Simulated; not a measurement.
The gradient vanishes at this geometry of ZnCl2 (point group D∞h).

```xyz
3

Zn     0.0000     0.0000     0.0000
Cl     1.4873     0.3814    -1.4196
Cl    -1.4873    -0.3815     1.4196
```
Charge 0, spin multiplicity 1.

Minimum or saddle, according to PBE/def2-TZVP, unrestricted?

Minimum. Harmonic wavenumbers (cm⁻¹): 105, 105, 344, 495. No other multiplicity that converged ends lower. At this point <S²> = 0.00.
